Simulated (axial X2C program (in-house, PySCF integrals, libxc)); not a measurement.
Outer orbitals of CaAt at 2.939 Å, HF

Calculated with an in-house relativistic program for diatomic molecules. Spin-free means the one-electron spin-free X2C Hamiltonian; two-component (2c) means X2C with spin–orbit coupling and atomic mean-field two-electron Coulomb and Gaunt terms, so the difference of the two also holds small scalar two-electron terms. Basis: At dyall-cv3z [12s14p10d5f1g], Ca dyall-cv3z [11s12p6d4f] (cores contracted in-house); Gaussian nuclei, density fitting, unrestricted open shells. Masses: At 209.987 u, Ca 39.963 u.

The distance is close to the 2c PBE0 minimum; the highest filled and lowest empty levels are listed.

Spin-free orbitals, state M_S = 1/2, Λ = 0 (beyond evenly filled blocks: σα) (Löwdin shares):

```tsv
symmetry	occupied	ε (eV)	atomic character
σα	yes	-24.35	84% At s, 7% Ca p, 5% Ca d
σβ	yes	-24.27	84% At s, 7% Ca p, 5% Ca d
σα	yes	-9.82	78% At p, 11% Ca s, 4% Ca d
σβ	yes	-9.59	80% At p, 7% Ca s, 6% Ca p
π-α	yes	-8.83	90% At p, 5% Ca d, 4% Ca p
π+α	yes	-8.83	90% At p, 5% Ca d, 4% Ca p
π-β	yes	-8.83	90% At p, 5% Ca d, 3% Ca p
π+β	yes	-8.83	90% At p, 5% Ca d, 3% Ca p
σα	yes	-6.11	66% Ca s, 28% Ca p, 4% At p
σβ	no	-0.21	84% Ca s, 10% Ca p, 4% Ca d
π-α	no	0.14	93% Ca p, 5% Ca d
π+α	no	0.14	93% Ca p, 5% Ca d
π-β	no	0.68	98% Ca p
π+β	no	0.68	98% Ca p
```

Spinors with spin–orbit coupling (state Ω = 1/2):

```csv
ω,occupied,ε (eV),atomic character,λ mixture
1/2,yes,-24.39,"84% At s, 7% Ca p, 5% Ca d",100% σ
-1/2,yes,-24.31,"84% At s, 7% Ca p, 5% Ca d",100% σ
1/2,yes,-11.58,"89% At p, 3% Ca d, 3% Ca p","53% π, 47% σ"
-1/2,yes,-11.52,"90% At p, 3% Ca d, 3% Ca p","57% π, 43% σ"
1/2,yes,-8.62,"79% At p, 11% Ca s, 4% Ca d","55% σ, 45% π"
-1/2,yes,-8.41,"81% At p, 6% Ca s, 6% Ca p","57% σ, 43% π"
-3/2,yes,-7.91,"88% At p, 6% Ca d, 4% Ca p",100% π
3/2,yes,-7.91,"87% At p, 6% Ca d, 5% Ca p",100% π
1/2,yes,-6.05,"64% Ca s, 28% Ca p, 6% At p","98% σ, 2% π"
-1/2,no,-0.19,"84% Ca s, 10% Ca p, 4% Ca d",100% σ
-1/2,no,0.14,"94% Ca p, 5% Ca d",100% π
3/2,no,0.17,"92% Ca p, 6% Ca d",100% π
1/2,no,0.67,96% Ca p,"92% π, 8% σ"
```

Q: How does the gap between the highest filled and lowest empty level change from the spin-free to the 2c table?

A: From 5.90 to 5.86 eV at HF, a change of -0.04 eV.

Mulliken charges and populations of the two-component result (they depend on the basis, above all on diffuse functions):

At -0.50 e (s 11.98 p 29.50 d 30.01 f 14.00), Ca 0.50 e (s 6.91 p 12.38 d 0.18 f 0.03). ⟨Lz⟩ = 0.00 ħ and ⟨Sz⟩ = 0.50 ħ (0.01 and 0.49 on the two atoms), which add up to Ω.

The state is one determinant whose occupation by symmetry is held fixed; it was picked as the lowest of a PBE0 search that is not exhaustive.

Cost: 3 timed runs behind this (inputs of 2 atoms) needed 7.9 s to 1.8 min of wall time each, on one thread of Arm Neoverse V1. The hosts were shared with other jobs.
